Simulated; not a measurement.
Values are calculated unless marked as measured or tabulated.
Species: Tl II. Configuration: [Xe] 4f14 5d10 6s1 6d1 (not the ground configuration). Code: a radial shooting solver on a logarithmic mesh with Libxc functionals. Model: Dirac Kohn-Sham, OLYP, spin-unpolarised, spherical densities, finite nucleus; open shells are shared between the two j in proportion to 2j + 1; Fermi nuclear charge, rms radius 5.4759 fm.

Unscreened Slater integrals over Kohn-Sham orbitals (eV). Large and small components are both included. Empty in this configuration: 6p1/2.

integral,value
"F0(6d5/2,6d5/2)",4.2305
"F2(6d5/2,6d5/2)",2.2689
"F4(6d5/2,6d5/2)",1.5034
"F0(6d5/2,6d3/2)",4.2760
"F2(6d5/2,6d3/2)",2.2889
"G2(6d5/2,6d3/2)",2.2875
"G4(6d5/2,6d3/2)",1.5145
"F0(6d5/2,6s1/2)",5.3146
"G2(6d5/2,6s1/2)",0.55552
"F0(6d5/2,5d5/2)",5.4725
"F2(6d5/2,5d5/2)",0.76119
"F4(6d5/2,5d5/2)",0.27513
"G0(6d5/2,5d5/2)",0.15216
"G2(6d5/2,5d5/2)",0.18199
"G4(6d5/2,5d5/2)",0.14535
"F0(6d5/2,6p1/2)",5.2054
"G3(6d5/2,6p1/2)",0.90106
"F0(6d3/2,6d3/2)",4.3237
"F2(6d3/2,6d3/2)",2.3122
"F0(6d3/2,6s1/2)",5.4292
"G2(6d3/2,6s1/2)",0.64428
"F0(6d3/2,5d5/2)",5.5906
"F2(6d3/2,5d5/2)",0.79850
"G2(6d3/2,5d5/2)",0.18039
"G4(6d3/2,5d5/2)",0.14559
"F0(6d3/2,6p1/2)",5.3115
"G1(6d3/2,6p1/2)",1.5846
"F0(6s1/2,6s1/2)",10.694
"F0(6s1/2,5d5/2)",12.618
"G2(6s1/2,5d5/2)",2.9220
"F0(6s1/2,6p1/2)",9.5308
"G1(6s1/2,6p1/2)",6.2262
"F0(5d5/2,5d5/2)",17.879
"F2(5d5/2,5d5/2)",9.2893
"F4(5d5/2,5d5/2)",6.1699
"F0(5d5/2,6p1/2)",10.696
"G3(5d5/2,6p1/2)",1.4589
"F0(6p1/2,6p1/2)",8.7146

Time and hardware: the calculation behind this took 0.23 s on one thread (processor not recorded).
